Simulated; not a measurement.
Ideal-gas functions of `O[Si](F)(Cl)Cl` at 600 K and 1 bar, from a frequency run at PBE0-D4/def2-TZVP.

Molar mass 135.0 g/mol, point group C1 (symmetry number 1), electronic degeneracy 1, moments of inertia 168.269, 260.607, 302.898 u Å². Harmonic wavenumbers (cm⁻¹, unscaled): 132, 175, 234, 276, 304, 322, 517, 628, 812, 911, 1005, 3918.

Use S(trans) = R[1.5 ln M + 2.5 ln T − 1.1517]; rotational temperatures θ = 24.2544 K / I; S(rot) = R[ln(√π/σ · √(T³/θAθBθC)) + 1.5]; for each mode x = 1.438777 ν̃/T, S = R[x/(eˣ − 1) − ln(1 − e⁻ˣ)] and H = RT x/(eˣ − 1); 1 cm⁻¹ = 0.0119627 kJ/mol; R = 8.31446 J/(mol·K).

**Question.** By hand: the entropy, in J/(mol·K).

**Answer.** Translation 184.6. Rotation: θ = 0.1441, 0.0931, 0.0801 K, giving 125.4. Vibration, mode by mode: 17.91, 15.60, 13.23, 11.90, 11.12, 10.67, 7.04, 5.65, 3.97, 3.30, 2.76, 0.01, in all 103.2. Electronic 0.0. Sum 413.2 J/(mol·K).

**Question.** By hand: H − E and G − E in kJ/mol, counted from the electronic energy.

**Answer.** Zero-point energy ½ × 9234 × 0.0119627 = 55.2; thermal vibration 31.0; translation, rotation and pV give 4 RT = 20.0. H − E = 106.2 kJ/mol, and G − E = 106.2 − 600 × 413.2/1000 = -141.7 kJ/mol.

Vibration gives 25 % of the entropy, 17.9 J/(mol·K) of it from the mode under 150 cm⁻¹: soft modes count most, and the harmonic formula is weakest for them. The sum counts one conformer and one mirror image; others add a mixing term.

Wall-clock times of runs on this molecule (6 atoms): PBE0-D4/def2-TZVP relaxation, 54 s; PBE0-D4/def2-TZVP vibrational analysis, 1.9 min. They ran on 2 threads (processor not recorded). The program was a development build.
